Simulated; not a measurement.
Reaction (substitution at a C–N bond): `C[SiH2][N](C)[AlH2]` + `O[Si]O` → `CO[Si]O` + `C[SiH2][NH][AlH2]`

Gas-phase electronic energies from the program, PBE0-D4/def2-TZVP geometries. CCSD(T)/CBS adds triple-zeta CCSD(T) − MP2 to the extrapolated MP2 energy (def2 sets, frozen cores). This one scheme is used for every species. DFT in def2-TZVPP. Each species was taken in one conformer, which may not be the lowest.

Q: Is it downhill or uphill in electronic energy at CCSD(T)/CBS, and by how much? (An estimate is asked.)

A: Computed: Uphill: ΔE = +2.5 kcal/mol.

Q: What do these levels give: r2SCAN-D4, B2PLYP, PBE0, HF/def2-TZVPP, CCSD(T)/def2-TZVPP, MP2/CBS(def2)? (An estimate is asked.)

A: the program gave: r2SCAN-D4 1.7, B2PLYP 0.9, PBE0 1.5, HF/def2-TZVPP -1.7, CCSD(T)/def2-TZVPP 2.2, MP2/CBS(def2) 3.3 kcal/mol.

Largest T1 diagnostic among the species: 0.015.

The D4 term adds +1.5 kcal/mol with B3LYP and +0.9 kcal/mol with PBE0; it sums over pairs of atoms, weighted by their polarisabilities, and B3LYP, whose exchange is more repulsive, gets the larger term. In def2-TZVPP, CCSD(T) changes the Hartree–Fock value by +3.9 kcal/mol (the triples alone add +0.5 kcal/mol) and MP2 changes it by +4.8 kcal/mol.

B3LYP here is the variant with VWN-RPA as its local correlation; programs differ in this.

Wall times of runs on species here (5 to 15 atoms): PBE0-D4/def2-TZVPP single point (4 runs), 0.6 to 4.1 s each; CCSD(T)/def2-TZVPP single point (4 runs), 3.7 s to 16 min each. They ran on 2 to 4 threads of Arm Neoverse V1 or Arm Neoverse V2 (where recorded). Some hosts were shared with other jobs. The program was a development build.
